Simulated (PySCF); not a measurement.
CH₅FOSi₂. Atoms are numbered in the order given.

```xyz
10

F     -1.4436     1.5831    -0.7396
Si    -0.6986     0.6313     0.3605
C     -0.7650    -1.2547    -0.0240
O      0.6531    -1.5460    -0.0264
Si     1.5090    -0.0765     0.0443
H     -1.2200     1.0468     1.6940
H     -1.2736    -1.8791     0.7311
H     -1.2143    -1.4854    -1.0070
H      2.2125     0.2638    -1.2267
H      2.5071    -0.0655     1.1520
```

Coordinates come from a B3LYP-D3(BJ)/def2-SVP optimisation. The structure was generated by enumeration; whether it is a known compound was not checked.

These are B3LYP/def2-TZVP run with PySCF values and carry that method's errors.

ESP charges are fitted to the potential on shells at 1.4 to 2.0 van der Waals radii. Atomic charges (e):

| atom | meta-Löwdin | Löwdin | IAO | ESP fit | Mulliken |
|---|---|---|---|---|---|
| F1 | -0.50 | -0.03 | -0.53 | -0.27 | -0.33 |
| Si2 | … | 0.18 | 0.93 | 0.41 | 0.49 |
| C3 | -0.23 | -0.42 | -0.34 | -0.09 | -0.13 |
| O4 | -0.62 | 0.02 | -0.66 | -0.33 | -0.39 |
| Si5 | … | 0.15 | 0.71 | 0.26 | 0.30 |
| H6 | -0.10 | -0.04 | -0.14 | -0.07 | -0.05 |
| H7 | … | 0.12 | 0.15 | 0.08 | 0.11 |
| H8 | … | 0.12 | 0.15 | 0.10 | 0.11 |
| H9 | … | -0.04 | -0.14 | -0.04 | -0.05 |
| H10 | … | -0.04 | -0.13 | -0.05 | -0.05 |

**Question.** Complete the blanks. (An estimate is asked for; the answer gives what the named calculation found.)

**Answer.** 
- Si2, meta-Löwdin: 0.81
- Si5, meta-Löwdin: 0.61
- H7, meta-Löwdin: 0.12
- H8, meta-Löwdin: 0.12
- H9, meta-Löwdin: -0.10
- H10, meta-Löwdin: -0.10

Computed Mayer and Wiberg (Löwdin basis) orders of the bonds:
```json
[
 {"bond": "F1–Si2", "Mayer": "1.04", "Wiberg": "1.68"},
 {"bond": "Si2–C3", "Mayer": "0.92", "Wiberg": "1.10"},
 {"bond": "C3–O4", "Mayer": "0.95", "Wiberg": "1.43"},
 {"bond": "Si2–Si5", "Mayer": "0.93", "Wiberg": "1.03"},
 {"bond": "O4–Si5", "Mayer": "1.08", "Wiberg": "1.46"},
 {"bond": "Si2–H6", "Mayer": "0.91", "Wiberg": "0.92"},
 {"bond": "C3–H7", "Mayer": "0.94", "Wiberg": "0.90"},
 {"bond": "C3–H8", "Mayer": "0.94", "Wiberg": "0.90"},
 {"bond": "Si5–H9", "Mayer": "0.91", "Wiberg": "0.95"},
 {"bond": "Si5–H10", "Mayer": "0.92", "Wiberg": "0.95"}
]
```
